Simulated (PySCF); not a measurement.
Static response to an electric field

Cu(NCMe)(CN), C3H3CuN2 (singlet state).
Structure used (PBE0-D3(BJ)/def2-SVP), in Å, numbered top down from 1:
```
atom  x, y, z in Å
Cu1    0.0250   -0.0004   -2.1145
N2     0.0210   -0.0034   -0.2461
C3     0.0144   -0.0065    0.9078
C4     0.0067   -0.0116    2.3535
H5    -0.9153    0.4596    2.7237
H6     0.8741    0.5475    2.7334
H7     0.0556   -1.0461    2.7231
C8     0.0256   -0.0035   -3.9709
N9     0.0257   -0.0050   -5.1356
```

Level: B3LYP/def2-SVPD (PySCF), static field, nuclei fixed, core orbitals frozen in the response. The polarisability tensor in these axes (au):

```
x    48.75   0.00  -0.18
y     0.00  48.75  -0.07
z    -0.18  -0.07 116.74
```

**Question.** What are the eigenvalues, a third of the trace, and Δα (Δα² = ½Σ(αi − αj)² over the three pairs)?

**Answer.** Principal values 48.75, 48.75 and 116.74 au; mean 71.41 au = 10.58 Å³ = 11.77 × 10⁻⁴⁰ C²·m²/J; Δα = 67.99 au (95 % of the mean).

**Question.** What is the dipole moment, and where does it point?

**Answer.** (-0.03, -0.01, 13.67) D, 13.67 D in size, pointing from the negative to the positive side. Measured along this direction, the outermost atoms are N9 at the negative end and H6, H5 and H7 at the positive end.

**Question.** How large is μ²/3kT at 250 K beside α?

**Answer.** In Gaussian units μ²/3kT = 1805.11 Å³ against 10.58 Å³, a ratio of 170.58; the Debye molar polarisation (4π/3)N_A(α + μ²/3kT) is 4580.2 cm³/mol, leaving out the vibrational part.

**Question.** Molar refractivity from α?

**Answer.** Lorentz–Lorenz: R = (4π/3)N_A α = 2.5225 cm³/(mol·Å³) × 10.58 Å³ = 26.7 cm³/mol, in the limit of long wavelengths.

**Question.** In TDDFT the mean static polarisability is Σ f/ω² over all singlet excitations (ω in hartree). How much of it do the 15 lowest give? Their energies (eV) and oscillator strengths: 4.39, 0.0157; 4.39, 0.0157; 4.67, 0.0000; 4.71, 0.0000; 4.71, 0.0000; 5.06, 0.0000; 5.06, 0.0000; 5.15, 0.1486; 5.15, 0.0015; 5.15, 0.0464; 5.47, 0.0911; 5.67, 0.0006; 5.67, 0.0006; 5.82, 0.0000; 5.86, 0.0000.

**Answer.** They add up to 8.98 au, 12.6 % of the 71.41 au; the largest single term is 4.15 au, from the state at 5.15 eV. Terms in order: 0.60, 0.60, 0.00, 0.00, 0.00, 0.00, 0.00, 4.15, 0.04, 1.29, 2.25, 0.01, 0.01, 0.00, 0.00 au. Higher excitations give the rest. The strengths listed sum to 0.320.

**Question.** Give the eigenvalues of the traceless quadrupole moment Θ = ½Σq(3rr − r²1), origin at the centre of nuclear charge.

**Answer.** -5.03, 2.51, 2.51 D·Å. The values depend on the origin, since the dipole doesn't vanish. The electronic extent ⟨r²⟩ about the same centre is 1280 bohr², a root-mean-square distance of 2.37 Å for the 64 electrons.

**Question.** Rayleigh depolarisation ratio (linearly polarised light, static tensor)?

**Answer.** ρ = 3Δα²/(45ᾱ² + 4Δα²) = 13867.7/(229484 + 18490.3) = 0.0559.

Geometry: PBE0-D3(BJ)/def2-SVP; no solvent, vibrations or thermal averaging.

Timing: the TDDFT B3LYP/def2-SVPD run behind this (9 atoms in its input) took 26 s on one thread of Arm Neoverse V1, with a peak memory of 0.72 GiB. The host was shared with other jobs.
